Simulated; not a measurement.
A set of 12 reactions (ligand exchange), with CCSD(T)/CBS values in kJ/mol:

```csv
reaction,ΔE
`OC(F)(F)N[SiH3]` + `N[AsH2]` → `N[AsH][SiH3]` + `NC(O)(F)F`,21.6
`N[SiH](F)S` + HI → `F[SiH](S)I` + NH₃,-14.0
`CN([SiH3])B[SiH3]` + `BN[SiH2]C` → `BN([SiH3])[SiH2]C` + `BN(C)[SiH3]`,-63.4
`[OH][Ga]([F])[Cl]` + HCl → `[F][Ga]([Cl])[Cl]` + H₂O,-54.7
`C[BH][AlH][F]` + H₂Te → `CB[TeH]` + `[F][AlH2]`,-114.8
`CBS` + H–F → `FBS` + CH₄,-122.8
`C#CC[SiH3]` + `OB1N[SiH2]1` → `[SiH3]OB1N[SiH2]1` + `C#CC`,-102.3
`O[SiH2]/C=C\[SiH2]O` + H₂S → `O[SiH2]S` + `C=C[SiH2]O`,-60.4
`C=NC[SiH2]C` + `B[SeH]` → `B[Se][SiH2]C` + `C=NC`,-68.8
`[SiH3][O][In]([Cl])[Cl]` + `BN` → `BN[SiH3]` + `[OH][In]([Cl])[Cl]`,62.0
`N[SiH2]N[CH2][AlH2]` + HI → `[AlH2][I]` + `CN[SiH2]N`,-180.8
`[AlH2][NH][SiH2]O[SiH3]` + `[AlH2][SH]` → `[AlH2][S][AlH2]` + `N[SiH2]O[SiH3]`,-17.1
```

Calculated with an electronic-structure code (gas phase, PBE0-D4/def2-TZVP geometries, no zero-point term in ΔE). CBS: MP2 limit from def2 TZ/QZ plus the TZ coupled-cluster correction, frozen cores. This one scheme is used for every species. DFT in def2-TZVPP. B3LYP here is the variant with VWN-RPA as its local correlation; programs differ in this. Elements past krypton have def2 core potentials. For As, Ga, I, In, Se, Te outer-core shells are correlated without core-valence functions, which leaves a few kJ/mol of doubt a bond. Scalar relativity is left out up to krypton. One conformer a species, not always the lowest.

Task: Give the mean, mean absolute and largest difference (level minus CCSD(T)/CBS, kJ/mol) for: PBE-D4, PBE0-D4, ωB97M-V, B2PLYP, PBE, r2SCAN, B3LYP, HF/def2-TZVPP, SCS-MP2/def2-TZVPP, CCSD(T)/def2-TZVPP, HF/def2-QZVPP, SCS-MP2/def2-QZVPP, HF/CBS(def2), CCSD/CBS(def2). (Estimate.)

Result: the program gave:
```tsv
level	mean	mean absolute	largest
PBE-D4	2.3	7.7	20.1
PBE0-D4	0.7	5.1	13.3
ωB97M-V	1.9	3.7	-7.7
B2PLYP	0.6	3.6	-12.3
PBE	1.8	8.1	22.4
r2SCAN	-0.2	3.3	-11.1
B3LYP	1.5	5.6	-15.8
HF/def2-TZVPP	-3.6	12.3	-22.9
SCS-MP2/def2-TZVPP	0.1	4.2	-8.6
CCSD(T)/def2-TZVPP	2.6	3.3	8.6
HF/def2-QZVPP	-3.4	12.7	-23.1
SCS-MP2/def2-QZVPP	-1.2	3.9	-9.6
HF/CBS(def2)	-3.4	12.7	-23.1
CCSD/CBS(def2)	0.0	1.8	4.2
```

The largest T1 diagnostic in the set is 0.014, for `[OH][In]([Cl])[Cl]` (customary mark 0.02).

CCSD(T)/CBS is a level of theory with its own doubt, and the functionals carry their triple-zeta basis error, so these figures describe this set and don't rank the functionals.

Wall times of runs on species here (2 to 15 atoms): PBE-D4/def2-TZVPP single point (47 runs), 0.2 to 17 s each on 2 to 4 threads, plus one NVIDIA H100 GPU for 2 of the runs; CCSD(T)/def2-QZVPP single point (16 runs), 0.75 s to 3.2 min each on 2 to 4 threads, plus one NVIDIA H100 GPU for 2 of the runs; MP2/def2-QZVPP single point (30 runs), 3.6 to 41 s each on 2 to 4 threads, plus one NVIDIA H100 GPU for 2 of the runs; PBE0-D4/def2-TZVP vibrational analysis (41 runs), 0.8 s to 4 min each on 2 to 4 threads, plus one NVIDIA H100 GPU for one of the runs. They ran on various AMD EPYC, Arm Neoverse and Intel Xeon processors (where recorded). Some hosts and some GPUs were shared, so the times are rough. The program was a development build.
